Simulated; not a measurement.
Reactions of CH$_{6}$GeN$_{2}$ (`C=[N][GeH2][NH2]`).

Computed with an electronic-structure code on PBE0-D4/def2-TZVP structures; ΔE is electronic, products minus reactants. CCSD(T)/CBS is the MP2 limit (def2-TZVPP, def2-QZVPP) plus CCSD(T) − MP2 in def2-TZVPP, frozen cores. This one scheme is used for every species, atoms too. No spin–orbit coupling; open shells (•) take unrestricted orbitals. Spin–orbit coupling would lower the free atoms: a little for C; clearly for Ge. For Ge outer-core shells are correlated without core-valence functions, so the limit isn't a true one: a few kJ/mol of doubt a bond, and 10 to 20 or more in all where bonds break to atoms. Scalar relativity is left out up to krypton. Each species was taken in one conformer, which may not be the lowest.

Order these by ΔE at CCSD(T)/CBS, lowest first. (An estimate is asked.)
A. `C=[N][GeH2][NH2]` + `N=C(O)Cl` → `[NH2][GeH2][Cl]` + `C=NC(=N)O`
B. `C=[N][GeH2][NH2]` + `CC#CC=O` → `[NH2][GeH2][CH]=O` + `C=NC#CC`
C. `C=[N][GeH2][NH2]` → C• + Ge• + 6 H• + 2 N•
D. `C=[N][GeH2][NH2]` + `N[SiH2]N[SiH](N)F` → `[NH2][GeH2][NH][SiH](N)F` + `C=N[SiH2]N`
E. `C=[N][GeH2][NH2]` + `[NH2][GeH2][OH]` → `[NH2][GeH2][O][GeH2][NH2]` + `C=N`
F. `C=[N][GeH2][NH2]` + `N[SiH](N)F` → `[NH2][GeH2][NH][SiH](N)F` + `C=N`
G. `C=[N][GeH2][NH2]` + H₂ → `C=[N][GeH3]` + NH₃

A (-27.0 kcal/mol), E (-12.7 kcal/mol), F (-5.1 kcal/mol), G (-2.1 kcal/mol), D (+1.3 kcal/mol), B (+18.8 kcal/mol), C (+809.1 kcal/mol).

Largest T1 diagnostic: 0.015, for `C=NC(=N)O`.

Wall-clock times of runs on species here (2 to 14 atoms): PBE0-D4/def2-TZVPP single point (17 runs), 0.05 to 9.5 s each on 2 to 4 threads, plus one NVIDIA H100 GPU for 3 of the runs; PBE0-D4/def2-TZVP vibrational analysis (12 runs), 0.15 s to 6.1 min each on 2 threads. They ran on various AMD EPYC, Arm Neoverse and Intel Xeon processors (where recorded). Some hosts and some GPUs were shared, so the times are rough. The program was a development build.
